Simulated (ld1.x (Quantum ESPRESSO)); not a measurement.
**Fm (Z = 100), TM: configuration errors across variants**

ld1.x (Quantum ESPRESSO) 7.5 input, shortened:

```
&input
   title='Fm', zed=100., rel=1, dft='PZ', iswitch=3,
   config='[Rn] 5f12 6d0.5 7s1.5 7p0'
 /
 &inputp
   pseudotype=2, tm=.true., lloc=2,
   nlcc=.true., new_core_ps=.true., rcore=0.85
 /
4
7S  1  0   1.50   0.00  3.00  3.00  0.0
7P  2  1   0.00   0.00  3.10  3.10  0.0
5F  4  3  12.00   0.00  1.35  1.35  0.0
6D  3  2   0.50   0.00  4.00  4.00  0.0
 &test
   configts(1)='5f12 6d0.5 7s1.5 7p0'
 /
```

All-electron excitation energies from the reference (eV): (1) 5f12 6d0 7s2 7p0 -1.791; (2) 5f12 6d0 7s1 7p0 5.220; (3) 5f12 6d0 7s0 7p0 18.118; (4) 5f12 6d0 7s1 7p1 1.750; (5) 5f12 6d0 7s0 7p1 9.902; (6) 5f12 6d0.5 7s1.5 7p0 spin -0.657; (7) 5f12 6d0 7s2 7p0 spin -2.305.

Spin tests fill each open shell by Hund’s rule, majority spin first.

Tests that are not counted but printed errors over 1 eV. “base”: 5f11 6d1 7s1 7p0 (solver errors, printed error -3.8 eV); 5f11 6d0 7s2 7p0 (solver errors, printed error -1540 eV). “core correction Bessel-smoothed model core inside 1.56 bohr”: 5f11 6d1 7s1 7p0 (solver errors, printed error -3.8 eV); 5f11 6d0 7s2 7p0 (solver errors, printed error -1531 eV). “wave 7s (bound): rc 3.00 bohr becomes 7s (bound): rc 2.62 bohr”: 5f11 6d1 7s1 7p0 (solver errors, printed error -3.8 eV); 5f11 6d0 7s2 7p0 (solver errors, printed error -1541 eV). “wave 5f (bound): rc 1.35 bohr becomes 5f (bound): rc 1.12 bohr”: 5f11 6d1 7s1 7p0 (solver errors, printed error -3.8 eV); 5f11 6d0 7s2 7p0 (solver errors, printed error -1547 eV). “wave 6d (bound): rc 4.00 bohr becomes 6d (bound): rc 3.56 bohr”: 5f12 6d0 7s2 7p0 (spin-polarised) (solver errors, printed error -1835 eV); 5f12 6d0 7s1 7p1 (solver errors, printed error -1826 eV); 3 more.

3 further variants failed, have other tests or another functional or relativity, and are left out.

A true bound ghost makes a file unfit for plane-wave use even where its test errors are small: the radial tests pick states by their node count and pass the ghost by. Where a test does run into it, the solver fails or the error is huge.

Errors AE − PS in meV (a dash: test not solved or not reliable):

```tsv
change	(1)	(2)	(3)	(4)	(5)	(6)	(7)	bound ghosts
base	+2.3	+13	-96	+7.2	+117	+22	+28	s
core correction Bessel-smoothed model core inside 1.56 bohr	+2.3	+13	-96	+7.2	+117	+205	+216	s
wave 7s (bound): rc 3.00 bohr becomes 7s (bound): rc 2.62 bohr	+2.5	+19	-96	+8.8	+119	+22	+29	s
wave 5f (bound): rc 1.35 bohr becomes 5f (bound): rc 1.12 bohr	+2.3	+13	-96	+7.1	+117	+12	+18	s
all radii but the core radius scaled by about 1.29 (s 3.86, p 3.98, d 5.14, f 1.74 bohr)	+4.1	+11	-68	+6.4	-34	+47	+54	none
wave 6d (bound): rc 4.00 bohr becomes 6d (bound): rc 3.56 bohr	+1.1	–	-101	–	+230	–	–	s
local potential the s channel	+2.1	-12	-98	-5.7	-25	+20	+21	p
wave 7s (bound): rc 3.00 bohr becomes 7s (bound): rc 3.80 bohr	+3.2	+30	-118	+11	+108	+24	+32	s
wave 5f (bound): rc 1.35 bohr becomes 5f (bound): rc 1.50 bohr	+2.3	+13	-96	+7.1	+117	+31	+37	s
```

**Question.** Give the same row for: wave 7p (bound): rc 3.10 bohr becomes 7p (bound): rc 2.38 bohr.

**Answer.** +2.3, +13, -96, -8.9, -40, –, +28; bound ghosts: p, s. Not counted: 5f11 6d1 7s1 7p0 (solver errors, printed error -3.8 eV); 5f11 6d0 7s2 7p0 (solver errors, printed error -1540 eV).

Run times: 10 timed runs behind this took 2.8 to 3.7 s of wall time each (median 2.9 s), on one thread (processor not recorded).
